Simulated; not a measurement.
`O[Si@H]1O[C@H]1F` and `FC1O[SiH2]1` differ in one atom or group.

PBE0-D4/def2-TZVP geometries, multiplicity 1. Each molecule was computed in one conformer, which needn't be the lowest.

```
                                        property  `O[Si@H]1O[C@H]1F`
               LUMO energy (PBE/def2-TZVPP) / eV               -0.73
           LUMO energy (ωB97M-V/def2-TZVPP) / eV                1.85
              LUMO energy (PBE0/def2-TZVPP) / eV                0.11
size of the dipole moment (B3LYP/def2-TZVPP) / D                1.57
            HOMO–LUMO gap (PBE0/def2-TZVPP) / eV                7.66
  zero-point energy (PBE0-D4/def2-TZVP) / kJ/mol               122.1
```

Problem. Give the same properties after the change, and the shifts. (Best estimate.)

Solution. Computed: 
| property | `FC1O[SiH2]1` | shift |
| --- | --- | --- |
| LUMO energy (PBE/def2-TZVPP) / eV | -1.73 | -1.00 |
| LUMO energy (ωB97M-V/def2-TZVPP) / eV | 0.87 | -0.98 |
| LUMO energy (PBE0/def2-TZVPP) / eV | -0.90 | -1.01 |
| size of the dipole moment (B3LYP/def2-TZVPP) / D | 2.61 | 1.04 |
| HOMO–LUMO gap (PBE0/def2-TZVPP) / eV | 6.75 | -0.91 |
| zero-point energy (PBE0-D4/def2-TZVP) / kJ/mol | 104.4 | -17.7 |

With PBE0 the HOMO falls by 0.10 eV and the LUMO falls by 1.01 eV, so the gap narrows by about 0.91 eV. PBE moves the HOMO by -0.20 eV and ωB97M-V by -0.07 eV. The zero-point energy changes by -17.7 kJ/mol with -3 modes. Dipoles are sizes alone; their direction can turn.

B3LYP here is the variant with VWN-RPA as its local correlation; programs differ in this.

Positive LUMOs are unbound, so they and the gaps depend on the basis.

Wall-clock times of runs on species here (7 to 8 atoms): PBE0-D4/def2-TZVPP single point (2 runs), 2.2 to 3.2 s each; B97M-V/def2-TZVPP single point (2 runs), 8 to 13 s each; wB97M-V/def2-TZVPP single point (2 runs), 9 to 14 s each; PBE0-D4/def2-TZVP relaxation (2 runs), 21 to 35 s each; PBE0-D4/def2-TZVP vibrational analysis (2 runs), 78 s to 2.4 min each. They ran on 2 threads of Arm Neoverse V1. The hosts were shared, and the program was a development build.
